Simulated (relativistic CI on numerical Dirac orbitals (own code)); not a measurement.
## Fl³⁷⁺: sensitivity of the levels to the model

Base calculation: Dirac-Coulomb-Breit CI, orbitals from a KLI potential per configuration, QED by a radiative potential, unscaled Slater integrals.

Configuration list (outside the closed core [Kr] 4d10 4f14): 5s2.5p6.5d9, 5s2.5p6.5d8.5f, 5s2.5p5.5d10, 5s2.5p6.5d8.6s, 5s2.5p6.5d8.5g, 5s2.5p5.5d9.5f, 5s.5p6.5d10, 5s2.5p6.5d7.5f.6s, 5s2.5p6.5d8.6p, 5s2.5p5.5d9.5g, 5s.5p6.5d9.5f, 5s2.5p6.5d7.6s.6p, 5s2.5p6.5d8.6d, 5s2.5p5.5d9.6s, 5s2.5p6.5d7.6s2, 5s2.5p6.5d6.5f.6s2, 5s2.5p6.5d6.5g.6s2, 5s2.5p5.5d7.5f.6s2. Double excitations out of closed p, d and f shells are left out; levels of such configurations are missing from the list, as are those of other unlisted configurations, and high levels can miss mixing partners.

Variants: (1) QED terms removed. Shifts of the energy above 5s2.5p6.5d9 2D_5/2, in cm⁻¹, for the lowest level and the first level of each name with at least 55 % of one term (blank where a level changes its place among those of its configuration and J or its character, or is not in the variant):

| Level | Base | Δ(1) |
| --- | --- | --- |
| 5s2.5p6.5d9 2D_5/2 | 0 | 0 |
| 5s2.5p6.5d9 2D_3/2 | 338822 | -569 |
| 5s2.5p6.5d8.5f 4I°_15/2 | 1777545 | +445 |
| 5s2.5p6.5d8.5f 4H°_13/2 | 1792766 | +442 |
| 5s2.5p6.5d8.5f 4F°_3/2 | 2001524 | +174 |
| 5s2.5p6.5d8.5f 4I°_11/2 | 2035955 | +173 |
| 5s2.5p6.5d8.5f 2K°_13/2 | 2053817 | +171 |
| 5s2.5p6.5d8.6s 4F_9/2 | 2082051 | -7741 |
| 5s2.5p6.5d8.6s 2F_7/2 | 2102785 | -7736 |
| 5s2.5p6.5d8.5f 2I°_11/2 | 2110825 | +150 |
| 5s2.5p6.5d8.5f 4I°_13/2 | 2117064 | -117 |
| 5s2.5p6.5d8.5f 2K°_15/2 | 2137426 | -118 |

At this charge energies of transitions that change n are usually good to better than 1 %, and those within a shell (Δn = 0) to a few per cent.

Ionisation energy from the two ground configurations alone: base 1347.6 eV.

LS names give the leading component of a level, which can be under half, so a name can repeat, a term be missing and a line seem to break the LS rules.

Of two timed runs behind this, the shorter took 4.5 s of wall time and the longer 5.2 s, on one thread of AMD EPYC 7R43 (Zen 3). The hosts were shared, so the times are rough.
